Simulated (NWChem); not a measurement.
```tsv
	SMILES	formula	geometry optimised at
A	FC[Si](F)(F)Cl	CH2ClF3Si	PBE0/def2-SVP
B	[SH][Mg][SH]	MgH2S2	PBE0/def2-SVP
C	[GeH3][NH]C	CH7GeN	PBE0/def2-SVP
D	S[Se]S	H2SeS2	B3LYP/6-31G* (spherical d)
```

**Question.** Rank by dipole moment, lowest first, as NWChem gives it at M06/6-31G*. Flexible species stand in one conformer each, which need not be the lowest.

**Answer.** D (0.01 D), C (0.86 D), B (1.17 D), A (2.14 D)
